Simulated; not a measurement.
Np I, configuration [Rn] 5f4 6d1 7p2 (not the ground configuration). Calculated with a radial shooting solver on a logarithmic mesh with Libxc functionals: scalar-relativistic Kohn-Sham, BLYP, spin-polarised, spherical densities, finite nucleus; open shells are filled with parallel spins first (spin-orbit coupling, left out, can overturn this in heavy ions); Fermi nuclear charge, rms radius 5.7436 fm.

Unscreened Slater integrals over Kohn-Sham orbitals (eV). They are taken over the spin-up orbitals.

integral,value
"F0(7p,7p)",4.6209
"F2(7p,7p)",2.5210
"F0(7p,6d)",5.5258
"F2(7p,6d)",2.1105
"G1(7p,6d)",1.4543
"G3(7p,6d)",1.0387
"F0(7p,5f)",5.9525
"F2(7p,5f)",0.97495
"G2(7p,5f)",0.24993
"G4(7p,5f)",0.22174
"F0(7p,6p)",5.8580
"F2(7p,6p)",1.2626
"G0(7p,6p)",0.20628
"G2(7p,6p)",0.28327
"F0(6d,6d)",8.3578
"F2(6d,6d)",4.3112
"F4(6d,6d)",2.8279
"F0(6d,5f)",10.434
"F2(6d,5f)",3.4463
"F4(6d,5f)",1.8542
"G1(6d,5f)",2.2155
"G3(6d,5f)",1.5921
"G5(6d,5f)",1.1808
"F0(6d,6p)",10.060
"F2(6d,6p)",4.5035
"G1(6d,6p)",4.7060
"G3(6d,6p)",2.9373
"F0(5f,5f)",18.010
"F2(5f,5f)",8.8122
"F4(5f,5f)",5.6959
"F6(5f,5f)",4.1595
"F0(5f,6p)",15.213
"F2(5f,6p)",6.9849
"G2(5f,6p)",4.9840
"G4(5f,6p)",3.6160
"F0(6p,6p)",13.850
"F2(6p,6p)",7.5641

Derived for the open shells (J is the average intra-shell exchange parameter used in DFT+U). 5f: F4/F2 = 0.646, F6/F2 = 0.472, J = (286 F2 + 195 F4 + 250 F6)/6435 = 0.7259 eV. 6d: Racah B = F2/49 - 5 F4/441 = 0.05592 eV, C = 35 F4/441 = 0.2244 eV, C/B = 4.01, F4/F2 = 0.656, J = (F2 + F4)/14 = 0.5099 eV. 7p: J = F2/5 = 0.5042 eV.

The run behind this needed 0.34 s (wall time) on one thread (processor not recorded).
